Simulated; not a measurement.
Db+, 104 electrons, occupied as [Rn] 5f14 6d2 7s2 (the NIST ground configuration). All-electron calculation, non-relativistic Kohn-Sham, TPSS, spin-polarised, spherical densities, point nucleus; open shells are filled with parallel spins first (spin-orbit coupling, left out, can overturn this in heavy ions); meta-GGA in the generalised Kohn-Sham scheme; relativity is left out, which matters for an element this heavy. Program: a radial shooting solver on a logarithmic mesh with Libxc functionals.

Unscreened Slater integrals over Kohn-Sham orbitals (eV). They are taken over the spin-up orbitals.

integral     value
F0(7s,7s)   7.0586
F0(7s,6d)   8.2663
G2(7s,6d)   1.8866
F0(7s,6p)   8.6955
G1(7s,6p)  0.60175
F0(7s,5f)   9.1152
G3(7s,5f)  0.30923
F0(6d,6d)   11.637
F2(6d,6d)   6.1505
F4(6d,6d)   4.0854
F0(6d,6p)   13.312
F2(6d,6p)   6.6530
G1(6d,6p)   7.8526
G3(6d,6p)   4.8995
F0(6d,5f)   14.708
F2(6d,5f)   4.0966
F4(6d,5f)   1.9927
G1(6d,5f)   1.4876
G3(6d,5f)   1.2860
G5(6d,5f)   1.0196
F0(6p,6p)   16.178
F2(6p,6p)   8.8977
F0(6p,5f)   19.280
F2(6p,5f)   7.2151
G2(6p,5f)   3.2696
G4(6p,5f)   2.6114
F0(5f,5f)   29.079
F2(5f,5f)   14.697
F4(5f,5f)   9.7240
F6(5f,5f)   7.1943

Derived for the open shells (J is the average intra-shell exchange parameter used in DFT+U). 6d: Racah B = F2/49 - 5 F4/441 = 0.07920 eV, C = 35 F4/441 = 0.3242 eV, C/B = 4.09, F4/F2 = 0.664, J = (F2 + F4)/14 = 0.7311 eV.

Timing: the run behind this took 0.41 s of wall time on one thread (processor not recorded).
